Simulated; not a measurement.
`BNCO` and `BNC(C)O` differ in one atom or group.

PBE0-D4/def2-TZVP geometries, multiplicity 1. Each molecule was computed in one conformer, which needn't be the lowest.

| property | `BNCO` |
| --- | --- |
| HOMO–LUMO gap (ωB97M-V/def2-TZVPP) / eV | 12.34 |
| LUMO energy (PBE/def2-TZVPP) / eV | -1.02 |
| HOMO energy (ωB97M-V/def2-TZVPP) / eV | -10.62 |
| size of the dipole moment (B3LYP/def2-TZVPP) / D | 0.25 |
| LUMO energy (PBE0/def2-TZVPP) / eV | -0.07 |
| size of the dipole moment (ωB97M-V/def2-TZVPP) / D | 0.25 |

Give the same properties after the change, and the shifts. (An estimate is asked.)

Computed: 
| property | `BNC(C)O` | shift |
| --- | --- | --- |
| HOMO–LUMO gap (ωB97M-V/def2-TZVPP) / eV | 12.25 | -0.09 |
| LUMO energy (PBE/def2-TZVPP) / eV | -0.97 | 0.05 |
| HOMO energy (ωB97M-V/def2-TZVPP) / eV | -10.49 | 0.13 |
| size of the dipole moment (B3LYP/def2-TZVPP) / D | 0.45 | 0.20 |
| LUMO energy (PBE0/def2-TZVPP) / eV | -0.02 | 0.05 |
| size of the dipole moment (ωB97M-V/def2-TZVPP) / D | 0.43 | 0.18 |

With PBE0 the HOMO rises by 0.13 eV and the LUMO rises by 0.05 eV, so the gap narrows by about 0.08 eV. PBE moves the HOMO by 0.11 eV and ωB97M-V by 0.13 eV. Dipoles are sizes alone; their direction can turn.

B3LYP here is the variant with VWN-RPA as its local correlation; programs differ in this.

Positive LUMOs are unbound, so they and the gaps depend on the basis.

Wall times of runs on species here (10 to 13 atoms): PBE0-D4/def2-TZVPP single point (2 runs), 2.2 to 2.9 s each on 2 to 4 threads; B97M-V/def2-TZVPP single point, 9.5 s on 2 threads; PBE0-D4/def2-TZVP relaxation (2 runs), 24 to 27 s each on 2 to 4 threads; PBE0-D4/def2-TZVP vibrational analysis, 1.9 min on 2 threads. They ran on Arm Neoverse V1 or Arm Neoverse V2. The hosts were shared, so the times are rough. The program was a development build.
